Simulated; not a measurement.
A nudged elastic band was laid between two geometries of Cl2H2Sn + H4OSi (11 atoms, charge 0, multiplicity 1).

Computed with an electronic-structure code, RKS PBE0-D4/def2-SVP.

```json
{"movable images": "7", "climbing image": "yes", "spring": "5.0 eV/Å²", "optimiser": "quadratic models (default)", "start path": "through a guess of the saddle point", "force threshold": "0.05 eV/Å", "iteration limit": "60", "end points": "relaxed"}
```

First end point:

```xyz
11
Properties=species:S:1:pos:R:3
Sn -0.152 -0.307 -0.066
H -0.344 -0.888 1.516
Cl 2.086 -0.325 -0.799
Cl -1.106 1.845 -0.369
H -0.946 -1.206 -1.287
O 1.089 1.465 1.682
Si 2.729 1.745 1.937
H 3.319 0.427 2.281
H 3.392 2.337 0.739
H 2.898 2.688 3.085
H 0.552 2.215 1.392
```

Last end point:

```xyz
11
Properties=species:S:1:pos:R:3
Sn 0.602 0.237 -0.482
H -1.357 0.379 2.909
Cl 2.354 -0.595 -1.780
Cl -0.137 2.195 -1.508
H -0.642 -0.890 -0.250
O 1.379 0.744 1.240
Si 2.697 1.653 1.713
H 3.926 0.808 1.766
H 2.927 2.782 0.759
H 2.408 2.195 3.071
H -0.640 0.489 2.674
```

(1) Which bonds break or form, and what moves?

(2) What energy profile does the band end with?

(3) What is the geometry of the highest image?

(4) What are the harmonic wavenumbers there?

The band took 24 iterations and about 22 core-minutes.

Answers

(1) Bonds broken: Sn1–H2, O6–H11. Bonds formed: Sn1–O6, H2–H11. Cl2H2Sn + H4OSi becomes Cl2H4OSiSn + H2.

(2) The run converged. The highest image is number 4 of 0 to 8, 141.1 kJ/mol above the first end and 114.6 kJ/mol above the last; the last end lies 26.5 kJ/mol above the first. A vibrational analysis at the climbing image gives one clearly imaginary mode, 1336i cm⁻¹: a first-order saddle point. The orbitals stay closed-shell, which can raise the energy where a bond breaks towards radicals; this wasn't checked here.

```tsv
image	path coordinate (Å)	energy (kJ/mol)	Sn1–H2 (Å)	O6–H11 (Å)	Sn1–O6 (Å)
0	0.00	0.0	1.70	0.97	2.78
1	1.19	8.9	1.70	0.96	2.89
2	2.37	22.3	1.70	0.96	2.94
3	3.56	41.8	1.72	0.96	2.52
4	4.74	141.1	2.03	1.21	2.12
5	5.59	48.4	2.61	1.89	1.97
6	6.43	27.8	3.28	2.43	1.96
7	7.28	26.8	3.66	2.52	1.96
8	8.13	26.5	3.92	2.49	1.96
```

(3) 
```xyz
11
Properties=species:S:1:pos:R:3:forces:R:3
Sn 0.112 0.219 -0.095 0.00 0.01 -0.01
H -0.889 0.673 1.613 0.00 0.00 0.00
Cl 2.112 0.174 -1.368 0.00 -0.01 0.00
Cl -1.115 1.822 -1.273 -0.01 0.00 0.00
H -0.438 -1.392 -0.122 0.00 0.00 0.00
O 1.231 0.940 1.553 -0.01 0.00 0.02
Si 2.790 1.531 1.884 0.01 0.00 -0.01
H 3.774 0.418 1.799 0.00 0.00 0.00
H 3.135 2.616 0.927 0.00 0.00 0.00
H 2.734 2.066 3.274 0.00 0.00 0.00
H 0.073 0.928 1.919 0.01 0.00 -0.01
```

(4) 1336i, 34, 75, 87, 113, 131, 223, 331, 357, 382, 405, 519, 663, 708, 734, 825, 893, 945, 947, 985, 1180, 1637, 1816, 1965, 2255, 2265, 2273 cm⁻¹.

The run took 5.9 min on 4 threads of Arm Neoverse V2 (shared host), peak memory 0.37 GiB.
